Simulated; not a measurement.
The helium ion He+, 1 electrons, occupied as 1s1.

Calculated with a radial shooting solver on a logarithmic mesh with Libxc functionals: scalar-relativistic Kohn-Sham, r2SCAN, spin-polarised, spherical densities, finite nucleus; open shells are filled with parallel spins first; meta-GGA in the generalised Kohn-Sham scheme; Gaussian nuclear charge, rms radius 1.6755 fm.

Energy parts (Ry):
part                    energy
total                 -4.00055
kinetic                4.00099
electron-nucleus      -8.00086
Hartree                1.24601
exchange-correlation  -1.24669

Orbitals (lengths in bohr, moments of r in powers of bohr):
| orbital | occ. | eigenvalue (Ry) | <1/r> | <r> |
|---|---|---|---|---|
| 1s up | 1 | -3.17625 | 2.000 | 0.7540 |

The highest occupied level is 1s up at -43.215 eV. The electron density at the nucleus is 2.582 e/bohr^3 (large components only). Summed over all electrons, <r^2> = 0.7620 bohr^2, which gives a Langevin (diamagnetic) susceptibility term of -0.603 x 10^-6 cm^3/mol. The density falls to 0.001 e/bohr^3 at r = 1.97 bohr. For comparison, the ionisation energy in NIST's Atomic Spectra Database is 54.418 eV (theoretical). In exact Kohn-Sham theory the highest level is minus the ionisation energy, but local and semilocal functionals leave it too shallow, through self-interaction and a potential that decays too fast; potentials with the right tail come closer.

The run behind this took 0.04 s of wall time on one thread (processor not recorded).
